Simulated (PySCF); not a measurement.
A side-by-side comparison of computed properties.

First species: C₆H₉FSi.
Structure used (GFN2-xTB), in Å, numbered top down from 1:
```
atom  x, y, z in Å
C1     3.7138    0.4450    0.1220
C2     2.3556    0.0389   -0.1509
C3     1.2190   -0.2973   -0.3747
Si4   -0.5114   -0.8164   -0.7261
C5    -1.5965   -0.9905    0.8431
C6    -2.2059    0.3929    0.5848
F7    -3.5819    0.4033    0.7119
C8    -1.7424    0.6454   -0.8549
H9     4.3688    0.1136   -0.6833
H10    4.0533    0.0044    1.0590
H11    3.7689    1.5305    0.2010
H12   -0.5784   -1.8711   -1.7376
H13   -1.1301   -1.0943    1.8189
H14   -2.3642   -1.7569    0.7579
H15   -1.8369    1.1503    1.2833
H16   -2.5626    0.4615   -1.5458
H17   -1.3760    1.6527   -1.0330
```

Second species: C₆H₉FSi.
SMILES with atom numbers: `[CH:1]#[C:2][C@@:3]1([F:4])[CH2:5][CH2:6][SiH2:7][CH2:8]1` (hydrogens: H9 on C1; H10, H11 on C5; H12, H13 on C6; H14, H15 on Si7; H16, H17 on C8)

Geometry (GFN2-xTB, Å), atoms numbered from 1 in this order:
```
atom  x, y, z in Å
C1     3.2289    0.5551   -0.1089
C2     2.0786    0.4414    0.2017
C3     0.6887    0.2916    0.5973
F4     0.5176    0.9027    1.8462
C5    -0.2673    0.9740   -0.3871
C6    -1.7015    0.6275    0.0197
Si7   -1.6188   -1.1671    0.6623
C8     0.2890   -1.1799    0.7373
H9     4.2345    0.6524   -0.3917
H10   -0.0924    2.0516   -0.3858
H11   -0.0469    0.5925   -1.3858
H12   -2.0197    1.2985    0.8176
H13   -2.3818    0.7814   -0.8153
H14   -2.2455   -1.3378    1.9718
H15   -2.1059   -2.1518   -0.3079
H16    0.7255   -1.7398   -0.0895
H17    0.7101   -1.5803    1.6578
```

Levels: B3LYP/def2-SVPD for HOMO energy, LUMO energy, HOMO–LUMO gap and static isotropic polarisability; TDDFT B3LYP/def2-SVPD for lowest singlet excitation; TDA B3LYP/def2-SVPD for lowest triplet excitation (Tamm–Dancoff). Geometries: GFN2-xTB. Each species is one conformer at its optimised geometry, gas phase, non-relativistic unless stated. Electronic properties by PySCF.

```csv
property,column X,column Y
HOMO energy,-7.34 eV,-7.70 eV
LUMO energy,-0.41 eV,-0.03 eV
HOMO–LUMO gap,6.93 eV,7.67 eV
lowest singlet excitation,5.77 eV,6.24 eV
lowest triplet excitation (Tamm–Dancoff),4.91 eV,5.40 eV
static isotropic polarisability,97.9 au,93.7 au
```

Question: Which column belongs to which species?

Answer: Column X is the first species and column Y the second. The first has 17 atoms and 68 electrons, the second 17 and 68.

Question: How does each property change from the first species to the second?

Answer: HOMO energy -0.36 eV; LUMO energy +0.38 eV; HOMO–LUMO gap +0.74 eV; lowest singlet excitation +0.47 eV; lowest triplet excitation (Tamm–Dancoff) +0.49 eV; static isotropic polarisability -4.2 au.

On the first: In wavenumbers S1 is 46600 cm⁻¹ (1 eV = 8065.54 cm⁻¹). The vertical singlet–triplet gap S1 − T1 is 0.86 eV (TDDFT singlet less Tamm–Dancoff triplet; S1: HOMO−1→LUMO, weight 0.83; T1: HOMO→LUMO, weight 0.63).

On the second: No computed singlet falls in the visible range (750 to 380 nm, 1.65 to 3.26 eV); S1 lies 2.98 eV above its blue end. The vertical singlet–triplet gap S1 − T1 is 0.84 eV (TDDFT singlet less Tamm–Dancoff triplet; S1: HOMO→LUMO, weight 0.64; T1: HOMO−1→LUMO, weight 0.33, beside HOMO−1→LUMO+2, weight 0.28).

Of two timed runs behind this (TDDFT B3LYP/def2-SVPD; inputs of 17 atoms), the shorter needed 98 s of wall time and the longer 2.3 min, on one thread of Arm Neoverse N1 or Intel Xeon at 2.5 GHz. The hosts were shared, so the times are rough.
